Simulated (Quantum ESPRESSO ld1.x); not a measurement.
Input (ld1.x (Quantum ESPRESSO 7.5)):

```
 &input
    atom='Lr',
    iswitch=1,
    rel=2,
    dft='SLA-NOC',
    config='[Rn] 5f13.75 6f0.25 7s0 6d0',
    rel_dist='average',
    verbosity='high',
    lsmall=.true.,
    prefix='ld1',
    max_out_wfc=37,
    file_charge='ld1.rho',
 /
```

Command: `OMP_NUM_THREADS=1 ld1.x < ld1.in > ld1.out`

Output (excerpt):

```
     Program LD1 v.7.5 starts

     --------------------------- All-electron run ----------------------------

     dirac relativistic calculation

     atomic number is103.00
     dft =SLA-NOC   lsd =0 sic =0 latt =0  beta=0.20 tr2=1.0E-14
     Exchange-correlation= SLA-NOC
                           (   1   0   0   0   0   0   0)
     mesh =2155 r(mesh) =  99.21319 a.u. xmin = -8.00 dx = 0.00800
     1 Ry =  13.60569312 eV, c = 137.03599908

     n l j   nl                  e(Ry)          e(Ha)          e(eV)
     Spin orbit split results
     1 0 0.5 1S 1( 2.00)  -11301.324092830   -5650.662046415-153762.3474905
     2 0 0.5 2S 1( 2.00)   -2209.299654650   -1104.649827325 -30059.0531179
     2 1 0.5 2P 1( 2.00)   -2136.524301740   -1068.262150870 -29068.8939993
     2 1 1.5 2P 1( 4.00)   -1633.873778173    -816.936889087 -22229.9852275
     3 0 0.5 3S 1( 2.00)    -578.179725640    -289.089862820  -7866.5359170
     3 1 0.5 3P 1( 2.00)    -545.406852900    -272.703426450  -7420.6382677
     3 1 1.5 3P 1( 4.00)    -426.191041331    -213.095520666  -5798.6245201
     4 0 0.5 4S 1( 2.00)    -157.905516621     -78.952758310  -2148.4140016
     4 1 0.5 4P 1( 2.00)    -142.740822225     -71.370411112  -1942.0878233
     4 1 1.5 4P 1( 4.00)    -109.932400012     -54.966200006  -1495.7064988
     3 2 1.5 3D 1( 4.00)    -377.268665639    -188.634332819  -5133.0016896
     3 2 2.5 3D 1( 6.00)    -354.974836471    -177.487418235  -4829.6786914
     5 0 0.5 5S 1( 2.00)     -38.504613048     -19.252306524   -523.8819489
     5 1 0.5 5P 1( 2.00)     -32.151845127     -16.075922563   -437.4481381
     5 1 1.5 5P 1( 4.00)     -23.378778917     -11.689389459   -318.0844915
     4 2 1.5 4D 1( 4.00)     -86.796833468     -43.398416734  -1180.9310802
     4 2 2.5 4D 1( 6.00)     -81.097795748     -40.548897874  -1103.3917219
     6 0 0.5 6S 1( 2.00)      -7.168494853      -3.584247426    -97.5323411
     5 2 1.5 5D 1( 4.00)     -14.297111739      -7.148555869   -194.5221149
     5 2 2.5 5D 1( 6.00)     -13.017598092      -6.508799046   -177.1134448
     4 3 2.5 4F 1( 6.00)     -50.582177067     -25.291088534   -688.2055787
     4 3 3.5 4F 1( 8.00)     -48.971068479     -24.485534240   -666.2853296
     6 1 0.5 6P 1( 2.00)      -5.228271101      -2.614135550    -71.1342522
     6 1 1.5 6P 1( 4.00)      -3.825875365      -1.912937682    -52.0536861
     5 3 2.5 5F 1( 5.89)      -2.931004039      -1.465502020    -39.8783415
     5 3 3.5 5F 1( 7.86)      -2.732691838      -1.366345919    -37.1801665
     6 3 2.5 6F 1( 0.11)      -0.701847304      -0.350923652     -9.5491190
     6 3 3.5 6F 1( 0.14)      -0.698051032      -0.349025516     -9.4974681
     7 0 0.5 7S 1( 0.00)      -1.899657708      -0.949828854    -25.8461598
     6 2 1.5 6D 1( 0.00)      -1.833496857      -0.916748428    -24.9459956
     6 2 2.5 6D 1( 0.00)      -1.738560748      -0.869280374    -23.6543240
     Averaged results
     1 0     1S 1( 2.00)  -11301.324092830   -5650.662046415-153762.3474905
     2 0     2S 1( 2.00)   -2209.299654650   -1104.649827325 -30059.0531179
     2 1     2P 1( 6.00)   -1801.423952695    -900.711976348 -24509.6214848
     3 0     3S 1( 2.00)    -578.179725640    -289.089862820  -7866.5359170
     3 1     3P 1( 6.00)    -465.929645188    -232.964822594  -6339.2957693
     4 0     4S 1( 2.00)    -157.905516621     -78.952758310  -2148.4140016
     4 1     4P 1( 6.00)    -120.868540749     -60.434270375  -1644.5002737
     3 2     3D 1(10.00)    -363.892368138    -181.946184069  -4951.0078907
     5 0     5S 1( 2.00)     -38.504613048     -19.252306524   -523.8819489
     5 1     5P 1( 6.00)     -26.303134320     -13.151567160   -357.8723737
     4 2     4D 1(10.00)     -83.377410836     -41.688705418  -1134.4074652
     6 0     6S 1( 2.00)      -7.168494853      -3.584247426    -97.5323411
     5 2     5D 1(10.00)     -13.529403551      -6.764701775   -184.0769128
     4 3     4F 1(14.00)     -49.661543588     -24.830771794   -675.6797221
     6 1     6P 1( 6.00)      -4.293340610      -2.146670305    -58.4138748
     5 3     5F 1(13.75)      -2.817682781      -1.408841391    -38.3365272
     6 3     6F 1( 0.25)      -0.699678006      -0.349839003     -9.5196042
     7 0     7S 1( 0.00)      -1.899657708      -0.949828854    -25.8461598
     6 2     6D 1( 0.00)      -1.776535191      -0.888267596    -24.1709926

     final scf error:  8.4E-16 reached in  29 iterations

     Etot =  -75508.381686 Ry,  -37754.190843 Ha,-1027343.869440 eV

     Ekin =  100401.591161 Ry,   50200.795580 Ha, 1366033.238396 eV
     Encl = -202225.365156 Ry, -101112.682578 Ha,-2751416.260002 eV
     Eh   =   27445.105323 Ry,   13722.552662 Ha,  373409.680753 eV
     Exc  =   -1129.713014 Ry,    -564.856507 Ha,  -15370.528587 eV
```

Run on one thread of a shared host, so times are rough (Intel(R) Xeon(R) Processor @ 2.60GHz): 0.85 s of CPU time, 0.88 s wall, 29 iterations on 2155 mesh points.
